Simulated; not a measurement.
All-electron atom: Es IV in [Xe] 4f14 5d10 5f10 6s1 6p6 6d1 (not the ground configuration). Method: Dirac Kohn-Sham, PBE, spin-unpolarised, spherical densities, point nucleus; open shells fill j = l - 1/2 first; computed with a radial shooting solver on a logarithmic mesh with Libxc functionals.

Spin-orbit splittings of the eigenvalues, e(l+1/2) - e(l-1/2), with zeta = 2 splitting/(2l+1) and mean radii in bohr:

shell,occ.,splitting (eV),zeta (eV),<r> j=l-1/2,<r> j=l+1/2
2p,6,5558,3705,0.04023,0.05148
3p,6,1305,870.2,0.1228,0.1430
3d,10,252.3,100.9,0.1227,0.1285
4p,6,352.7,235.2,0.2808,0.3193
4d,10,62.85,25.14,0.3133,0.3243
4f,14,17.34,4.955,0.3076,0.3129
5p,6,90.51,60.34,0.5962,0.6770
5d,10,13.44,5.377,0.7411,0.7685
5f,10,1.955,0.5585,1.061,1.090
6p,6,15.26,10.17,1.386,1.620
6d,1,1.211,0.4844,2.212,2.308

Cost: the calculation behind this took 0.26 s (wall time) on one thread (processor not recorded).
